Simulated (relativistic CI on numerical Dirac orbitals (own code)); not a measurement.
Electric-dipole lines of Lr⁵⁵⁺

These numbers are calculated, not measured: Dirac-Coulomb-Breit CI, separate exchange-only KLI orbitals for each configuration, model QED (radiative potential, 1s self-energy scaled to tabulated hydrogen-like ionisation energies), unscaled Slater integrals (own radial code, finite nucleus).

CI space (outside the closed core [Ar] 3d10): 4s²4p⁶4d¹⁰4f², 4s²4p⁶4d⁹4f³, 4s²4p⁵4d¹⁰4f³, 4s²4p⁶4d¹⁰4f5s, 4s²4p⁶4d¹⁰4f5p, 4s4p⁶4d¹⁰4f³, 4s²4p⁶4d¹⁰5s², 4s²4p⁶4d⁹4f²5s, 4s²4p⁶4d¹⁰5s5p, 4s²4p⁶4d¹⁰4f5d, 4s²4p⁶4d⁹4f5s², 4s²4p⁶4d⁹4f²5p, 4s²4p⁶4d¹⁰5p², 4s²4p⁶4d¹⁰5s5d, 4s²4p⁶4d¹⁰4f5f, 4p⁶4d¹⁰4f⁴. Levels of other configurations are missing.

| λ vac (Å) | Lower | Upper | A (s⁻¹) | E lower (Ry) | E upper (Ry) |
| --- | --- | --- | --- | --- | --- |
| 28.846 | 4s²4p⁶4d¹⁰4f² ³F2 [2] | 4s²4p⁶4d⁹4f³ ³D°1 [179] | 4.02e+11 | 0.4215 | 32.0127 |
| 29.431 | 4s²4p⁶4d¹⁰4f² ³H4 [1] | 4s²4p⁶4d⁹4f³ ³G°3 [144] | 5.74e+11 | 0.0000 | 30.9626 |
| 29.621 | 4s²4p⁶4d¹⁰4f² ³H4 [1] | 4s²4p⁶4d⁹4f³ ³G°5 [137] | 7.56e+10 | 0.0000 | 30.7646 |
| 29.748 | 4s²4p⁶4d¹⁰4f² ³H4 [1] | 4s²4p⁶4d⁹4f³ ³I°5 [133] | 2.18e+12 | 0.0000 | 30.6324 |
| 29.803 | 4s²4p⁶4d¹⁰4f² ³H4 [1] | 4s²4p⁶4d⁹4f³ ³G°5 [130] | 2.31e+11 | 0.0000 | 30.5764 |
| 29.837 | 4s²4p⁶4d¹⁰4f² ³F2 [2] | 4s²4p⁶4d⁹4f³ ³G°3 [144] | 1.27e+12 | 0.4215 | 30.9626 |
| 29.857 | 4s²4p⁶4d¹⁰4f² ³H5 [4] | 4s²4p⁶4d⁹4f³ ³F°4 [199] | 2.35e+11 | 2.0570 | 32.5776 |
| 29.905 | 4s²4p⁶4d¹⁰4f² ³P0 [3] | 4s²4p⁶4d⁹4f³ ³D°1 [179] | 1.37e+12 | 1.5402 | 32.0127 |
| 29.912 | 4s²4p⁶4d¹⁰4f² ³H5 [4] | 4s²4p⁶4d⁹4f³ ³H°6 [196] | 3.63e+11 | 2.0570 | 32.5224 |
| 29.967 | 4s²4p⁶4d¹⁰4f² ³H5 [4] | 4s²4p⁶4d⁹4f³ ¹G°4 [195] | 1.75e+11 | 2.0570 | 32.4660 |
| 29.971 | 4s²4p⁶4d¹⁰4f² ³F2 [2] | 4s²4p⁶4d⁹4f³ ³D°3 [140] | 1.09e+11 | 0.4215 | 30.8265 |
| 30.046 | 4s²4p⁶4d¹⁰4f² ³H5 [4] | 4s²4p⁶4d⁹4f³ ³H°5 [193] | 7.53e+11 | 2.0570 | 32.3859 |
| 30.065 | 4s²4p⁶4d¹⁰4f² ¹G4 [5] | 4s²4p⁶4d⁹4f³ ³F°4 [199] | 5.39e+11 | 2.2676 | 32.5776 |
| 30.075 | 4s²4p⁶4d¹⁰4f² ³F2 [2] | 4s²4p⁶4d⁹4f³ ³F°2 [136] | 1.22e+12 | 0.4215 | 30.7209 |
| 30.099 | 4s²4p⁶4d¹⁰4f² ³F3 [6] | 4s²4p⁶4d⁹4f³ ³F°4 [199] | 5.21e+11 | 2.3016 | 32.5776 |
| 30.136 | 4s²4p⁶4d¹⁰4f² ³H5 [4] | 4s²4p⁶4d⁹4f³ ³F°4 [188] | 3.63e+11 | 2.0570 | 32.2958 |
| 30.210 | 4s²4p⁶4d¹⁰4f² ³F3 [6] | 4s²4p⁶4d⁹4f³ ¹G°4 [195] | 2.36e+11 | 2.3016 | 32.4660 |
| 30.235 | 4s²4p⁶4d¹⁰4f² ³H5 [4] | 4s²4p⁶4d⁹4f³ ³F°4 [184] | 1.56e+11 | 2.0570 | 32.1970 |
| 30.256 | 4s²4p⁶4d¹⁰4f² ¹G4 [5] | 4s²4p⁶4d⁹4f³ ³H°5 [193] | 8.15e+11 | 2.2676 | 32.3859 |
| 30.270 | 4s²4p⁶4d¹⁰4f² ¹G4 [5] | 4s²4p⁶4d⁹4f³ ³D°3 [192] | 3.20e+11 | 2.2676 | 32.3722 |
| 30.304 | 4s²4p⁶4d¹⁰4f² ³F3 [6] | 4s²4p⁶4d⁹4f³ ³D°3 [192] | 7.19e+11 | 2.3016 | 32.3722 |
| 30.347 | 4s²4p⁶4d¹⁰4f² ¹G4 [5] | 4s²4p⁶4d⁹4f³ ³F°4 [188] | 3.40e+11 | 2.2676 | 32.2958 |
| 30.447 | 4s²4p⁶4d¹⁰4f² ¹G4 [5] | 4s²4p⁶4d⁹4f³ ³F°4 [184] | 2.28e+11 | 2.2676 | 32.1970 |
| 30.475 | 4s²4p⁶4d¹⁰4f² ³H5 [4] | 4s²4p⁶4d⁹4f³ ¹I°6 [178] | 3.63e+11 | 2.0570 | 31.9593 |
| 30.510 | 4s²4p⁶4d¹⁰4f² ¹G4 [5] | 4s²4p⁶4d⁹4f³ ³F°3 [182] | 6.37e+11 | 2.2676 | 32.1359 |
| 30.513 | 4s²4p⁶4d¹⁰4f² ³H4 [1] | 4s²4p⁶4d⁹4f³ ³G°3 [101] | 6.88e+11 | 0.0000 | 29.8644 |
| 30.558 | 4s²4p⁶4d¹⁰4f² ³H4 [1] | 4s²4p⁶4d⁹4f³ ³G°4 [99] | 2.13e+11 | 0.0000 | 29.8211 |
| 30.567 | 4s²4p⁶4d¹⁰4f² ³H5 [4] | 4s²4p⁶4d⁹4f³ ¹G°4 [176] | 2.58e+11 | 2.0570 | 31.8696 |
| 30.579 | 4s²4p⁶4d¹⁰4f² ³H4 [1] | 4s²4p⁶4d⁹4f³ ³H°4 [98] | 9.47e+11 | 0.0000 | 29.8003 |
| 30.595 | 4s²4p⁶4d¹⁰4f² ³F3 [6] | 4s²4p⁶4d⁹4f³ ⁵F°2 [181] | 8.95e+11 | 2.3016 | 32.0864 |
| 30.658 | 4s²4p⁶4d¹⁰4f² ¹I6 [7] | 4s²4p⁶4d⁹4f³ ³H°6 [196] | 9.78e+11 | 2.7984 | 32.5224 |
| 30.689 | 4s²4p⁶4d¹⁰4f² ³P2 [8] | 4s²4p⁶4d⁹4f³ ⁵P°1 [198] | 6.76e+11 | 2.8454 | 32.5392 |
| 30.764 | 4s²4p⁶4d¹⁰4f² ³H5 [4] | 4s²4p⁶4d⁹4f³ ³H°6 [169] | 4.30e+11 | 2.0570 | 31.6781 |
| 30.773 | 4s²4p⁶4d¹⁰4f² ³F2 [2] | 4s²4p⁶4d⁹4f³ ³D°1 [106] | 8.48e+11 | 0.4215 | 30.0337 |
| 30.819 | 4s²4p⁶4d¹⁰4f² ³F3 [6] | 4s²4p⁶4d⁹4f³ ¹G°4 [176] | 1.76e+11 | 2.3016 | 31.8696 |
| 30.820 | 4s²4p⁶4d¹⁰4f² ¹I6 [7] | 4s²4p⁶4d⁹4f³ ³I°7 [191] | 1.94e+11 | 2.7984 | 32.3656 |
| 30.879 | 4s²4p⁶4d¹⁰4f² ³H5 [4] | 4s²4p⁶4d⁹4f³ ³I°5 [165] | 2.65e+11 | 2.0570 | 31.5679 |
| 30.950 | 4s²4p⁶4d¹⁰4f² ³F2 [2] | 4s²4p⁶4d⁹4f³ ³G°3 [101] | 2.68e+11 | 0.4215 | 29.8644 |
| 31.065 | 4s²4p⁶4d¹⁰4f² ³H5 [4] | 4s²4p⁶4d⁹4f³ ³I°6 [160] | 7.40e+10 | 2.0570 | 31.3909 |
| 31.101 | 4s²4p⁶4d¹⁰4f² ¹G4 [5] | 4s²4p⁶4d⁹4f³ ³I°5 [165] | 1.74e+11 | 2.2676 | 31.5679 |
| 31.111 | 4s²4p⁶4d¹⁰4f² ³P2 [8] | 4s²4p⁶4d⁹4f³ ³F°3 [182] | 1.57e+11 | 2.8454 | 32.1359 |
| 31.354 | 4s²4p⁶4d¹⁰4f² ³H5 [4] | 4s²4p⁶4d⁹4f³ ³H°6 [153] | 1.28e+11 | 2.0570 | 31.1209 |
| 31.557 | 4s²4p⁶4d¹⁰4f² ¹G4 [5] | 4s²4p⁶4d⁹4f³ ³G°5 [154] | 1.85e+11 | 2.2676 | 31.1441 |
| 31.731 | 4s²4p⁶4d¹⁰4f² ³F3 [6] | 4s²4p⁶4d⁹4f³ ³F°4 [146] | 1.02e+11 | 2.3016 | 31.0197 |
| 32.257 | 4s²4p⁶4d¹⁰4f² ¹I6 [7] | 4s²4p⁶4d⁹4f³ ³I°7 [147] | 1.12e+11 | 2.7984 | 31.0490 |

Terms are leading LS components. Brackets give the number of a level in order of energy, since labels repeat. The list gives strong lines, with weight on those to low levels, without lines whose two gauges differ by over a factor of 2.5, among the lowest 200 of 1766 levels, so that lines to higher ones, which can be the strongest, are missing. Levels whose partners in the same complex of configurations lie outside the list can be far off, and so can their lines. Rates are taken at the computed energies, electric ones in the length gauge.

At this charge energies of transitions that change n are usually good to better than 1 %, and those within a shell (Δn = 0) to a few per cent.

LS names give the leading component of a level, which can be under half, so a name can repeat, a term be missing and a line seem to break the LS rules.

Timing: the calculation behind this took 1.7 s on one thread (processor not recorded).
